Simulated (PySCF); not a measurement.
Order these species by their calculated properties.

Each SMILES stands for a single optimised conformer of the isolated species, non-relativistic unless stated. Electronic properties by PySCF.

The conformers computed, where there is a choice (atom-mapped SMILES and torsion angles):
- `[CH3:1][N:2]1[CH2:3][Si@:4]([NH2:5])([O:6][SiH3:7])[SiH2:8]1`: C3–Si4–O6–Si7 -28°, H–N5–Si4–C3 57°, H–N5–Si4–C3 -165°
- `[CH3:1][CH2:2][c:3]1[p:4][cH:5][cH:6][cH:7][c:8]1[CH3:9]`: C1–C2–C3–P4 -2°
- `[CH:1]#[C:2][CH2:3][P:4]([C:5]#[C:6][CH3:7])[CH2:8][CH3:9]`: C2–C3–P4–C5 47°, C3–P4–C8–C9 169°
- `[CH3:1][CH:2]([CH3:3])[Si@H:4]([CH2:5][C:6]#[N:7])[SiH2:8][NH2:9]`: C1–C2–Si4–C5 74°, C2–Si4–C5–C6 -72°, C2–Si4–Si8–N9 114°, H–N9–Si8–Si4 -46°, H–N9–Si8–Si4 174°
- `[CH3:1][P:2]([CH3:3])[c:4]1[cH:5][cH:6][cH:7][cH:8][cH:9]1`: C1–P2–C4–C5 -63°
- `[CH2:1]=[C:2]1[C@@H:3]([CH2:4][O:5][CH3:6])[C@H:7]1[O:8][CH:9]([F:10])[F:11]`: C2–C3–C4–O5 153°, C3–C4–O5–C6 -179°, C3–C7–O8–C9 -80°, C7–O8–C9–F10 -84°
- `[CH2:1]=[CH:2][c:3]1[cH:4][pH:5][c:6]([CH3:7])[c:8]1[CH3:9]`: C1–C2–C3–C4 -21°
- `[CH2:1]=[CH:2][C@@H:3]([CH2:4][F:5])[CH2:6][C:7](=[O:8])[O-:9]`: C1–C2–C3–C4 113°, C2–C3–C4–F5 -74°, C2–C3–C6–C7 -74°, C3–C6–C7–O8 -105°
- `[CH2:1]1[CH2:2][C@H:3]([CH:4]2[CH2:5][CH2:6]2)[NH2+:7]1`: C2–C3–C4–C5 103°

The conformers of `N[Si@H]1CO[SiH2]C[SiH2]N1` aren't listed.

(1) Rank by dipole moment, lowest first (PBE0/pcSseg-1 at GFN2-xTB geometries).
A. `Cc1ccpc(C)c1C`
B. `CN1C[Si@](N)(O[SiH3])[SiH2]1`
C. `CCc1pcccc1C`
D. `C#CCP(C#CC)CC`

(2) Give the two extremes of that set in atomic units.

(3) Rank by HOMO energy, lowest first (PBE0/pcSseg-1 at GFN2-xTB geometries).
A. `CC1=PC=CC(C)=C1C`
B. `N[Si@H]1CO[SiH2]C[SiH2]N1`
C. `CN1C[Si@](N)(O[SiH3])[SiH2]1`
D. `CP(C)c1ccccc1`
E. `C=C1[C@@H](COC)[C@H]1OC(F)F`
F. `[Si@H]([SiH2]N)(CC#N)C(C)C`

(4) Give the two extremes of that set in hartree.

(5) Rank by HOMO–LUMO gap, highest first (PBE0/pcSseg-1 at GFN2-xTB geometries).
A. `C1([C@@H](COC)[C@H]1OC(F)F)=C`
B. `Cc1ccpc(C)c1C`
C. `C=Cc1c[pH]c(C)c1C`
D. `N[Si@H]1CO[SiH2]C[SiH2]N1`
E. `c1cpc(c(c1)C)CC`
F. `CP(C)C1=CC=CC=C1`

(6) By how much do the two ends of that ranking differ?

(7) Rank by smallest rotational constant, highest first (GFN2-xTB).
A. `CN1C[Si@](N)(O[SiH3])[SiH2]1`
B. `C=C[C@@H](CF)CC(=O)[O-]`
C. `C1CC1[C@H]1CC[NH2+]1`
D. `CC(C)[Si@H](CC#N)[SiH2]N`
E. `C=Cc1c[pH]c(C)c1C`
F. `Cc1ccpc(C)c1C`
G. `C=C1[C@@H](COC)[C@H]1OC(F)F`

Answers

(1) B (0.89 D), D (1.28 D), C (1.89 D), A (2.44 D).

(2) `CN1C[Si@](N)(O[SiH3])[SiH2]1`: 0.35 au; `Cc1ccpc(C)c1C`: 0.96 au.

(3) E (-7.80 eV), F (-7.34 eV), B (-6.95 eV), A (-6.61 eV), D (-6.31 eV), C (-6.02 eV).

(4) `C=C1[C@@H](COC)[C@H]1OC(F)F`: -0.287 Eh; `CN1C[Si@](N)(O[SiH3])[SiH2]1`: -0.221 Eh.

(5) D (7.39 eV), A (7.23 eV), F (5.95 eV), E (5.64 eV), B (5.47 eV), C (4.79 eV).

(6) By 2.60 eV, between `N[Si@H]1CO[SiH2]C[SiH2]N1` and `C=Cc1c[pH]c(C)c1C`.

(7) C (1.481 GHz), B (0.898 GHz), F (0.828 GHz), E (0.754 GHz), D (0.702 GHz), A (0.649 GHz), G (0.581 GHz).

Cost: 11 timed runs behind this (PBE0/pcSseg-1 NMR shielding; inputs of 17 to 23 atoms) took 25 s to 2.2 min of wall time each (median 51 s), on one thread of various Arm Neoverse and Intel Xeon processors (where recorded). Some hosts were shared with other jobs.
